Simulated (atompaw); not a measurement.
# Logarithmic derivatives: C (Z = 6), PAW (atompaw)

C (Z = 6), PAW, made with atompaw 4.2.0.5 (LDA (PW92), scalar-relativistic). Core [He], reference 2s2 2p2. Waves: 2s (bound): rc 3.00 bohr; 2s channel at 0.6 Ry: rc 0.90 bohr; 2p (bound): rc 3.00 bohr; 2p channel at 0.35 Ry: rc 3.00 bohr. Local part: troulliermartins scheme with l = 2 at 0 Ry, radius 2.80 bohr. Core correction: smooth core density matched at 1.95 bohr. Augmentation charge: sinc compensation charge, radius 2.55 bohr; PAW radius 3.00 bohr; waves and projectors: custom rrkj vanderbiltortho.

The phase is arctan(r·u′/u) with u = r·R(r), unwrapped; energies in Ry, scanned from -3 to 5 Ry. A pole is an energy at which the radial function vanishes at the test radius. The pseudo phase is shifted by a multiple of π to meet the all-electron one at the reference energy, and phase errors are pseudo minus all-electron; the curves can meet again beyond the range given. Levels narrower than the energy grid can be missing from the lists of poles. Where the grid stepped over a known ghost or core level, its pole and its step of π were put in at the level’s energy.

For each channel, where are the poles, and over which energies does the pseudopotential scatter like the atom?

| channel | radius (bohr) | reference energy (Ry) | poles, all-electron | poles, pseudo | unbroken range about the reference energy with phases within 0.05 rad | phase error 1 Ry above the reference energy (rad) |
| --- | --- | --- | --- | --- | --- | --- |
| s | 3.00 | -1.00 | -0.84, 3.17 | -1.06, -0.84, 3.30 | -1.0 to 4.8 | +0.002 |
| p | 3.00 | -0.40 | -0.18, 3.20 | -0.18, 2.76 | below 1.0 | -0.001 |

Note: ghost state, extra bound levels that the all-electron valence spectrum of the same l lacks: s at -14.4 eV. A true bound ghost makes a file unfit for plane-wave use.

Phases in the p channel:

```tsv
E (Ry)	all-electron	pseudo
-3.00	1.372	1.369
-2.76	1.363	1.360
-2.52	1.352	1.349
-2.28	1.339	1.336
-2.04	1.323	1.320
-1.80	1.304	1.300
-1.56	1.277	1.274
-1.32	1.240	1.237
-1.08	1.181	1.178
-0.84	1.059	1.056
-0.60	0.603	0.599
-0.36	-1.192	-1.192
-0.12	-1.625	-1.626
0.12	-1.770	-1.770
0.36	-1.878	-1.878
0.60	-2.004	-2.005
0.84	-2.204	-2.213
1.08	-2.604	-2.659
1.32	-3.357	-3.505
1.56	-3.997	-4.120
1.80	-4.299	-4.388
2.04	-4.452	-4.524
2.28	-4.543	-4.608
2.52	-4.604	-4.666
2.76	-4.650	-4.712
3.00	-4.686	-4.751
3.24	-4.718	-4.786
3.48	-4.746	-4.822
3.72	-4.774	-4.859
3.96	-4.803	-4.901
4.20	-4.834	-4.952
4.44	-4.872	-5.018
4.68	-4.920	-5.110
4.92	-4.987	-5.254
```

Timing: the atompaw run behind this took 1.1 s (wall time) on one thread (processor not recorded).
